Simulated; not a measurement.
# Molecular dynamics of BClFH$_{2}$N

Input:

```yaml
crystal:
  periodic: [false, false, false]
  atoms:
    - { symbol: B, position_ang: [0.075597, 0.043381, -0.010924] }
    - { symbol: Cl, position_ang: [-0.03977, -0.616719, 1.649346] }
    - { symbol: "N", position_ang: [1.283538, 0.006234, -0.721369] }
    - { symbol: H, position_ang: [2.14175, -0.38936, -0.340457] }
    - { symbol: H, position_ang: [1.366369, 0.379086, -1.668231] }
    - { symbol: F, position_ang: [-1.025684, 0.577378, -0.563365] }
basis:
  gaussian: { orbitals: def2-SVP }
hamiltonian:
  xc: blyp
  dispersion: d4
md:
  timestep: 1.0
  n_steps: 166
  ensemble: nvt_langevin
  temperature: 50.0
  initial_velocities: maxwell_boltzmann
  seed: 288741
  friction: 0.001
```

Command:

```bash
$ dft run input.yaml --threads 1 --pin off --max-ram 2048MiB --backend cpu --events-out ev --progress --plain --runs-dir out
```

It starts from a relaxed structure.

Output, in part (step lines, the closing report, with atoms numbered from 0):

```
md step     0: t =     0.00 fs  T =    41.7 K  F+E_penalty+E_count = -17433.86359664 eV  E_kin = 0.032315 eV  (26 SCF iters)
[... lines left out ...]
Total energy: -17433.85123404 eV, -640.6822157623 hartree
Atom 0 at     0.052244    -0.086555    -0.075421 Å, force    -0.617940     0.245184     0.220200 eV/Å
Atom 1 at     0.019310    -0.557827     1.656783 Å, force     0.069837    -0.020372    -0.069821 eV/Å
Atom 2 at     1.151473    -0.375702    -0.884273 Å, force     0.504760    -0.192591    -0.440361 eV/Å
Atom 3 at     1.973047    -0.899446    -0.563072 Å, force    -0.271483     0.159142     0.051900 eV/Å
Atom 4 at     1.199767    -0.140534    -1.882753 Å, force    -0.148965     0.022037     0.239785 eV/Å
Atom 5 at    -1.037463     0.565928    -0.548404 Å, force     0.463791    -0.213400    -0.001704 eV/Å
Dipole moment:     0.479181    -0.135932    -0.393636 e Å
```

The steps, from the saved trajectory:

```
time (fs)  T (K)  potential energy less start (eV)
        0     42                             0.000
        5     21                             0.017
       10     29                             0.011
       15     20                             0.020
       20     18                             0.022
       25     23                             0.019
       30     27                             0.014
       35     22                             0.015
       40     26                             0.011
       45     28                             0.010
       50     27                             0.011
       55     35                             0.006
       60     25                             0.014
       65     28                             0.015
       70     24                             0.018
       75     33                             0.014
       80     26                             0.018
       85     39                             0.008
       90     20                             0.023
       95     35                             0.011
      100     28                             0.015
      105     31                             0.013
      110     32                             0.010
      115     20                             0.018
      120     26                             0.013
      125     21                             0.017
      130     30                             0.011
      135     29                             0.013
      140     34                             0.008
      145     23                             0.018
      150     31                             0.013
      155     29                             0.012
      160     30                             0.011
      165     25                             0.013
```

All steps were run. The mean temperature of the second half is 43 % below the set value. A run of 0.17 ps of so small a system gives no equilibrium averages.

The same pairs are bonded in the first frame and the last. Pairs count as bonded within 1.25 times the sum of covalent radii (0.12 Å more for H–H).

Last frame:

```xyz
6
Properties=species:S:1:pos:R:3
B 0.052 -0.087 -0.075
Cl 0.019 -0.558 1.657
N 1.151 -0.376 -0.884
H 1.973 -0.899 -0.563
H 1.200 -0.141 -1.883
F -1.038 0.566 -0.548
```

The run took 2.1 min on 1 thread of Intel(R) Xeon(R) 6975P-C (Granite Rapids), on a shared host, peak memory 0.13 GiB.
